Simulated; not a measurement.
Geometry (Å), basis def2-TZVP:
```xyz
2

Mg    -0.82865    -0.64913    -0.65148
Br     0.79156     0.60004     0.66196
```

Output of a run of the program:

```
Functional definition: B3LYP
integrals: 0.02 GiB planned
642 factors; integrals over basis functions are off by at most 2.4e-4 eV
mean field: 0.37 GiB planned
mean field evaluation 1: about -75492.3235 eV, gradient 1.1e1 eV
mean field evaluation 2: about -75491.3164 eV, gradient 1.8e1 eV
mean field evaluation 4: about -75493.3740 eV, gradient 2.8e-1 eV
mean field evaluation 8: about -75493.3840 eV, gradient 3.7e-2 eV
mean field evaluation 16: about -75493.3840 eV, gradient 1.2e-5 eV
mean field -75493.38401653 eV, -2774.3306913538 hartree, gradient 1.2e-5 eV, S^2 0.750810; 0 other end points of the search recorded, 0 dependent functions left out
the calculation of the forces begins
reference -75493.38420126 eV, -2774.3306981426 hartree; 24, 23 occupied and 56, 57 virtual orbitals, 642 factors
relax step   1: F+E_penalty+E_count = -75493.47603656 eV  Δ(F+E_penalty+E_count) = +0.000e0 eV  max|allowed force component| = 2.525e-1 eV/Å  Δτ_max = 0.0000 Å  (28 SCF iters, accepted)
these checks for a lower state are left out or cut short: starts, cluster_reference, orbital_swaps, neighbouring_geometries, increment
integrals: 0.02 GiB planned
642 factors; integrals over basis functions are off by at most 2.2e-4 eV
mean field: 0.38 GiB planned
mean field -75493.39332852 eV, -2774.3310335631 hartree, gradient 2.6e-5 eV, S^2 0.750738; 0 other end points of the search recorded, 0 dependent functions left out
the calculation of the forces begins
reference -75493.39351276 eV, -2774.3310403337 hartree; 24, 23 occupied and 56, 57 virtual orbitals, 642 factors
relax step   2: F+E_penalty+E_count = -75493.48556701 eV  Δ(F+E_penalty+E_count) = -9.530e-3 eV  max|allowed force component| = 9.392e-3 eV/Å  Δτ_max = 0.0236 Å  (30 SCF iters, accepted)
these checks for a lower state are left out or cut short: starts, cluster_reference, orbital_swaps, neighbouring_geometries, increment
integrals: 0.02 GiB planned
642 factors; integrals over basis functions are off by at most 2.2e-4 eV
mean field: 0.37 GiB planned
mean field -75493.39333284 eV, -2774.3310337219 hartree, gradient 4.4e-5 eV, S^2 0.750736; 0 other end points of the search recorded, 0 dependent functions left out
the calculation of the forces begins
reference -75493.39351706 eV, -2774.3310404919 hartree; 24, 23 occupied and 56, 57 virtual orbitals, 642 factors
relax step   3: F+E_penalty+E_count = -75493.48557867 eV  Δ(F+E_penalty+E_count) = -1.166e-5 eV  max|allowed force component| = 4.274e-5 eV/Å  Δτ_max = 0.0008 Å  (21 SCF iters, accepted)
integrals: 0.02 GiB planned
642 factors; integrals over basis functions are off by at most 2.2e-4 eV
mean field: 0.37 GiB planned
mean field evaluation 32: about -75493.3933 eV, gradient 4.4e-5 eV
mean field -75493.39333284 eV, -2774.3310337219 hartree, gradient 4.4e-5 eV, S^2 0.750736; 1 other end points of the search recorded, 0 dependent functions left out
the calculation of the forces begins
reference -75493.39351706 eV, -2774.3310404919 hartree; 24, 23 occupied and 56, 57 virtual orbitals, 642 factors
Total energy: -75493.48576289 eV, -2774.3344304636 hartree
Atom 0 at    -0.812403    -0.636599    -0.638303 Å, force    -0.000043    -0.000033    -0.000035 eV/Å
Atom 1 at     0.775307     0.587510     0.648786 Å, force     0.000043     0.000033     0.000035 eV/Å
Dipole moment:    -0.485543    -0.374349    -0.393609 e Å
```

Q: Write an input that produces this run.

A: One answer among several that fit: 
Input:
```yaml
crystal:
  periodic: [false, false, false]
  atoms:
    - {symbol: Mg, position_ang: [-0.82865417, -0.64912844, -0.65147677]}
    - {symbol: Br, position_ang: [0.79155859, 0.60004001, 0.66196004]}
basis:
  gaussian:
    orbitals: def2-TZVP
hamiltonian:
  xc: b3lyp
  dispersion: d3bj
magnetization: {spin_polarized: true, initial_magnetization: 1}
relax: {f_tol: 0.002, max_steps: 150}
```
